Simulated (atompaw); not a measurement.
# niobium PAW (atompaw): all-electron and pseudo phase curves

```
Element                 : Nb
Generator               : atompaw 4.2.0.5
Type                    : PAW
Functional              : PBEsol
Relativity              : scalar-relativistic
Frozen core             : [Ar] 3d10
Valence charge          : 13
Reference configuration : 4s2 4p6 4d5 5s0 5p0
Partial waves           : 4s (bound): rc 1.35 bohr; 5s (bound, empty): rc 2.70 bohr; 4p (bound): rc 2.20 bohr; 5p (bound, empty): rc 2.70 bohr; 4d (bound): rc 2.70 bohr; 4d channel at 0.75 Ry: rc 1.95 bohr
Local potential         : troulliermartins scheme with l = 3 at 0 Ry, radius 1.95 bohr
Core correction         : smooth core density matched at 1.90 bohr
Augmentation charge     : sinc compensation charge, radius 2.20 bohr; PAW radius 2.70 bohr; waves and projectors: custom rrkj vanderbiltortho
```

The phase is arctan(r·u′/u) with u = r·R(r), unwrapped; energies in Ry, scanned from -6 to 5 Ry. A pole is an energy at which the radial function vanishes at the test radius. The pseudo phase is shifted by a multiple of π to meet the all-electron one at the reference energy, and phase errors are pseudo minus all-electron; the curves can meet again beyond the range given. Levels narrower than the energy grid can be missing from the lists of poles.

```
channel  radius (bohr)  reference energy (Ry)  poles, all-electron      poles, pseudo  unbroken range about the reference energy with phases within 0.05 rad  phase error 1 Ry above the reference energy (rad)
      s           2.70                  -0.26          -4.12, 2.66  -4.12, 1.78, 4.77                                                              below 1.0                                             -0.042
      p           2.70                  -0.06          -2.30, 3.84        -2.30, 2.35                                                              below 0.6                                             -0.144
      d           2.70                  -0.14                 0.45         0.45, 3.15                                                              below 1.8                                             -0.000
```

Phases in the p channel:

```csv
E (Ry),all-electron,pseudo
-6.00,1.409,1.407
-5.76,1.405,1.403
-5.52,1.401,1.399
-5.28,1.396,1.394
-5.04,1.391,1.389
-4.80,1.385,1.383
-4.56,1.379,1.376
-4.32,1.371,1.368
-4.08,1.362,1.359
-3.84,1.352,1.348
-3.60,1.338,1.335
-3.36,1.320,1.316
-3.12,1.293,1.288
-2.88,1.239,1.234
-2.64,1.039,1.031
-2.40,-1.351,-1.352
-2.16,-1.677,-1.678
-1.92,-1.746,-1.749
-1.68,-1.786,-1.788
-1.44,-1.817,-1.820
-1.20,-1.847,-1.850
-0.96,-1.880,-1.882
-0.72,-1.918,-1.920
-0.48,-1.966,-1.967
-0.24,-2.030,-2.030
0.00,-2.118,-2.118
0.24,-2.252,-2.255
0.48,-2.468,-2.484
0.72,-2.827,-2.894
0.96,-3.337,-3.488
1.20,-3.807,-3.987
1.44,-4.110,-4.279
1.68,-4.292,-4.451
1.92,-4.407,-4.566
2.16,-4.485,-4.652
2.40,-4.542,-4.726
2.64,-4.585,-4.800
2.88,-4.619,-4.884
3.12,-4.648,-4.998
3.36,-4.672,-5.186
3.60,-4.693,-5.572
3.84,-4.712,-6.341
4.08,-4.730,-7.016
4.32,-4.747,-7.326
4.56,-4.763,-7.479
4.80,-4.780,-7.568
```

Cost: the atompaw run behind this took 7.6 s of wall time on one thread (processor not recorded).
